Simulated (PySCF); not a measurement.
Assigning NMR signals

Cartesian coordinates in Å; atom numbers follow the order of the lines, from 1:
```xyz
19

C    -2.0048   -0.5938    0.7834
C    -2.3864    0.0533   -0.5045
C    -1.5573    0.5878   -1.3928
Si    0.3196    0.6813   -1.2740
Si    1.2242    1.6421    0.6942
Si    2.2931   -0.3990    1.1828
Si    1.4755   -1.3359   -0.8172
H    -0.9279   -0.6070    0.9319
H    -2.3758   -1.6189    0.8068
H    -2.4664   -0.0626    1.6167
H    -3.4567    0.0640   -0.6889
H    -2.0036    1.0191   -2.2813
H     0.6914    1.3561   -2.5353
H     2.1169    2.7933    0.4964
H     0.2761    2.1399    1.7016
H     3.7520   -0.3635    1.3472
H     1.8470   -1.0659    2.4156
H     0.6722   -2.5607   -0.6928
H     2.5010   -1.7205   -1.7973
```

One averaged value for each set of equivalent atoms, non-relativistic, no solvent model, a single conformation. Coordinates at the GFN2-xTB level; σ from GIAO-PBE0/pcSseg-1; PySCF.

References, each an isolated molecule treated in the same way: 13C (186.93 ppm), 1H (31.72 ppm) against TMS.

Question: Assign these signals to the numbered atoms. 13C{1H} NMR (computed): δ 157.2, 127.4, 29.0.

Answer: 
| δ (ppm) | atoms | environment | reason |
| --- | --- | --- | --- |
| 157.2 | C2 | alkene CH | the olefinic region |
| 127.4 | C3 | alkene CH | – |
| 29.0 | C1 | allylic methyl carbon | aliphatic region, no heteroatom directly attached |

Question: Assign these signals to the numbered atoms. 1H NMR (500 MHz, computed): δ 6.94 (m, 1H), 5.97 (m, 1H), 4.97 (m, 1H), 4.26 (m, 1H), 4.24 (m, 2H), 4.18 (m, 2H), 4.12 (m, 1H), 1.99 (d, 3H).

Answer: 
```tsv
δ (ppm)	atoms	environment	reason
6.94	H11	hydrogen on an alkene CH	attached to an sp2 carbon and in the plane of the double bond
5.97	H12	hydrogen on an alkene CH	–
4.97	H13	hydrogen on a silicon bonded to C, 2 Si, in a 4-membered ring	–
4.26	H17	hydrogen on a silicon bonded to 2 Si, in a 4-membered ring	–
4.24	H14/H19	hydrogen on a silicon bonded to 2 Si, in a 4-membered ring	–
4.18	H15/H18	hydrogen on a silicon bonded to 2 Si, in a 4-membered ring	–
4.12	H16	hydrogen on a silicon bonded to 2 Si, in a 4-membered ring	–
1.99	H8/H9/H10	hydrogen on an allylic methyl carbon	allylic position
```

H17 and H14/H19; H14/H19 and H15/H18; H15/H18 and H16 lie closer than the usual error of such a calculation, so a measured spectrum could show them in the other order.

Shifts are as computed. Against solution values, carbons near 30 ppm lie about +3 ppm off and those near 130 ppm about +5 ppm. Of 1211 compounds with measured shifts, 218 miss one by over three times the rms of a fit or turn the order of signals round; such compounds aren't used in these exercises. Multiplicities follow the n + 1 count of equivalent neighbours, as no J values were calculated; m marks all less simple cases, F and P coupling included.

Cost: the PBE0/pcSseg-1 NMR shielding run behind this (19 atoms in its input) took 60 s (wall time) on one thread of Arm Neoverse V1, with a peak memory of 1 GiB. The host was shared with other jobs, which can slow a run.
